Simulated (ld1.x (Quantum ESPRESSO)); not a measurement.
**Cutoff test, Fe, TM semilocal**

Fe, norm-conserving Troullier–Martins (semilocal form), made with ld1.x (Quantum ESPRESSO) 7.5 (PW91, scalar-relativistic). Core [Ne] 3s2, reference 3p6 3d6 4s1 4p1. Waves: 3p (bound): rc 0.80 bohr; 3d (bound): rc 0.80 bohr; 4f channel at 0.25 Ry: rc 1.60 bohr; 4s (bound): rc 1.60 bohr. Local part: the s channel. Core correction: Bessel-smoothed model core, default radius (core density twice the valence density).

Occupied shells without a wave of their own: 4p. They enter only through the test configuration that unscreens the potential, and ld1.x also counts them in the model core charge.

The pseudo-atom Hamiltonian at the reference potential is diagonalised in spherical Bessel functions j_l(qr) that vanish at 20 bohr, with q² up to the cutoff. All-electron valence levels (Ry): 3p -4.5445, 4p -0.1580, 3d -0.6805, 4s -0.4716.

Question: How do the lowest levels (Ry) of each channel move with the cutoff, and are there ghosts?

Answer:

```tsv
cutoff (Ry)	p #1	p #2	p #3	d #1	d #2	f #1	s #1	s #2	Σ f·Δε (mRy)
8	-1.7025	-0.0577	0.0544	0.0068	0.0954	0.0930	-0.4235	-0.0268	21342.6
25	-4.0266	-0.1348	0.0229	0.0042	0.0788	0.0930	-0.4638	-0.0315	7265.1
50	-4.5179	-0.1571	0.0179	-0.0210	0.0289	0.0930	-0.4708	-0.0325	4136.2
100	-4.5352	-0.1580	0.0177	-0.3146	0.0114	0.0930	-0.4714	-0.0325	2269.8
180	-4.5442	-0.1584	0.0176	-0.6371	0.0099	0.0930	-0.4716	-0.0325	279.9
400	-4.5446	-0.1584	0.0176	-0.6834	0.0098	0.0930	-0.4716	-0.0325	0.0
```

Result: no extra level below or beside the all-electron valence levels (p, d, f, s tested); the semilocal form is local in each channel, so this says nothing of the separable form that plane-wave codes build from it; 10 mRy is reached at 300 Ry and 1 mRy at 300 Ry.

ld1.x takes every shell without a wave as core, so the model core holds the 4p electrons as well and exchange and correlation see them twice. This cancels in the reference configuration, but the file is broken for other ones, and its errors say nothing about a proper core correction. Its largest configuration-test error is -722 meV.

The calculation behind this took 1.6 s (wall time) on one thread (processor not recorded).
